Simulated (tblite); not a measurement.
Computed values, GFN2-xTB/tblite, gas phase, harmonic and unscaled. Against measured fundamentals such values can be off by several per cent, at times by over 20. Modes of hydrogen on phosphorus and silicon can be 10 to 20 % off. One conformer each. Thermal functions are those of the rigid rotor and harmonic oscillator, without mixing of conformers.

Question: Order these by their heat capacity Cp at 298.15 K, highest first (J/(mol K)).
A. `C1CC1[C@](C)(C#C)N[SiH3]`
B. `C#CCP1CCOCC1`
C. `[H]/N=C/[C@H]1[SiH2]C[C@H]1C(=C)C`
D. `O=C(Cl)C(F)(F)F`
E. `CCCPc1ccco1`
F. `CCC[C@@H]1CCS1`

Answer: A (194.3), C (181.6), B (165.4), E (159.3), F (133.1), D (100.1).

| SMILES | atoms | mass (u) | symmetry number | modes under 300 cm⁻¹ | ZPE (kJ/mol) | S translation (J/(mol K)) | S rotation | S vibration | S | Cp |
| --- | --- | --- | --- | --- | --- | --- | --- | --- | --- | --- |
| C#C[C@](C)(N[SiH3])C1CC1 | 22 | 139.08 | 1 | 10 | 457.8 | 170.4 | 124.1 | 152.3 | 446.9 | 194.3 |
| [H]/N=C/[C@H]1[SiH2]C[C@H]1C(=C)C | 22 | 139.08 | 1 | 7 | 467.6 | 170.4 | 123.2 | 131.1 | 424.6 | 181.6 |
| C#CCP1CCOCC1 | 20 | 142.05 | 1 | 7 | 421.3 | 170.7 | 123.5 | 114.6 | 408.8 | 165.4 |
| CCCPc1ccco1 | 20 | 142.05 | 1 | 8 | 422.8 | 170.7 | 124.0 | 133.3 | 428.0 | 159.3 |
| CCC[C@@H]1CCS1 | 19 | 116.07 | 1 | 6 | 437.7 | 168.1 | 119.0 | 96.3 | 383.5 | 133.1 |
| O=C(Cl)C(F)(F)F | 7 | 131.96 | 1 | 3 | 58.9 | 169.7 | 117.1 | 69.0 | 355.8 | 100.1 |

Entropies and Cp are for 298.15 K and 1 bar.

Time and hardware: 4 of the runs behind this (GFN2-xTB harmonic vibrations; inputs of 19 to 22 atoms) needed 0.66 to 2.8 s of wall time each, on one thread of various Arm Neoverse and Intel Xeon processors. The hosts were shared with other jobs.
